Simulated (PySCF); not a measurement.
# Telling isomers of C$_{6}$H$_{10}$O$_{2}$ apart by NMR

[PySCF 2.14: shielding tensors at PBE0/pcSseg-1 (GIAO); geometry: GFN2-xTB; non-relativistic Hamiltonian; in vacuum; averaged over atoms made equivalent by symmetry, fast rotation or ring inversion; a single conformation]

δ = σ(ref) − σ, references computed at the same level: ¹H (σref 31.72), ¹³C (σref 186.93) against TMS. Where no couplings were computed, multiplicities follow the n + 1 count of equivalent neighbours, and m marks all less simple cases (inequivalent or close neighbours, rings, F or P nearby). Acid and N–H amide carbonyl carbons lie up to 10 ppm further downfield in solution (hydrogen bonding). Shifts are as computed. Against solution values, carbons near 30 ppm lie about +3 ppm off and those near 130 ppm about +5 ppm (rms about the fit 2.1 ppm; single classes can miss by 10 ppm). Of 1328 compounds with measured shifts, 309 miss one by over three times the rms of a fit or turn the order of signals round; such compounds aren't used in these exercises. Signals without a measured value on file couldn't be tested in this way; 1H shifts scatter by 0.2 ppm about their fit, and single ones miss by 0.5 ppm. OH and NH positions are gas-phase values without hydrogen bonding to other molecules.

(1) Tabulate the signals of `C=COC(=O)CCC`, `CC/C=C(\C)C(=O)O` and their relative energies.

(2) What is the quickest way to tell C=COC(=O)CCC from CC/C=C(\C)C(=O)O?

Answers

(1) 
```tsv
SMILES	carbon types	δC	δH	E rel. (kcal/mol)
C=COC(=O)CCC	1×C 1×CH 3×CH2 1×CH3	176.2, 149.2, 100.8, 39.8, 21.7, 15.6	7.97 (m, 1H), 5.08 (m, 1H), 4.82 (m, 1H), 2.31 (t, 2H), 1.66 (m, 2H), 1.02 (t, 3H)	12.0
CC/C=C(\C)C(=O)O	2×C 1×CH 1×CH2 2×CH3	171.8, 156.8, 131.3, 28.2, 14.9, 11.9	7.40 (t, 1H), 5.91 (br s, 1H), 2.32 (m, 2H), 2.07 (s, 3H), 1.10 (t, 3H)	0.0
```

Energies are electronic energies at PBE0/pcSseg-1 on these geometries, without zero-point or thermal terms, each for the one conformer computed, which needn't be the lowest.

(2) Both give the same number of carbon signals, but DEPT or the intensities differ. The first has a β carbon of an enol-ether or enamine type C=C (CH2) at 100.8 ppm, the second an α carbon of a C=C–C=O unit (C) at 131.3 ppm. Their most deshielded carbons lie at 176.2 and 171.8 ppm. In the proton spectra the most deshielded non-exchanging signals are 7.97 (m, 1H) and 7.40 (t, 1H).

Cost: of two timed runs behind this (PBE0/pcSseg-1 NMR shielding; inputs of 18 atoms), the shorter needed 24 s of wall time and the longer 45 s, on one thread of Arm Neoverse N1 or Arm Neoverse V1. The hosts were shared with other jobs.
